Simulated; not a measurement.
Question: These are the eigenvalues of the occupied orbitals of an atom or ion with whole-number occupations (eV). All-electron calculation, Dirac Kohn-Sham, PBE, spin-unpolarised, spherical densities, finite nucleus; Fermi nuclear charge, rms radius of each element as measured or else 0.836 A^(1/3) + 0.57 fm. Program: a radial shooting solver on a logarithmic mesh with Libxc functionals.

orbital  eigenvalue
1s1/2     -103945.8
2s1/2     -19122.42
2p1/2     -18427.56
2p3/2     -15352.62
3s1/2     -4776.753
3p1/2     -4458.220
3p3/2     -3758.255
3d3/2     -3240.458
3d5/2     -3095.275
4s1/2     -1205.634
4p1/2     -1063.552
4p3/2     -885.3118
4d3/2     -655.2711
4d5/2     -622.1455
4f5/2     -321.0354
4f7/2     -312.7923
5s1/2     -285.0648
5p1/2     -231.9436
5p3/2     -192.3692
5d3/2     -114.5342
5d5/2     -108.7738
6s1/2      -72.2181
6p1/2      -56.8197
6p3/2      -49.7052

Which element is it, and in what charge state? The configuration may be excited.

Answer: Z = 88, radium, charge +4: Ra4+ in [Xe] 4f14 5d(3/2: 4, 5/2: 5) 6s2 6p(1/2: 2, 3/2: 3). The list shows which subshells hold electrons but not how many an open one holds; the 1s level, -3819.9 hartree, gives Z - s = 87.4 by -(Z - s)^2/2, which with screening and relativity narrows Z to a few neighbours, and the depths of the outer levels then fix element, charge and occupations together.

Timing: the calculation behind this needed 0.13 s of wall time on one thread (processor not recorded).
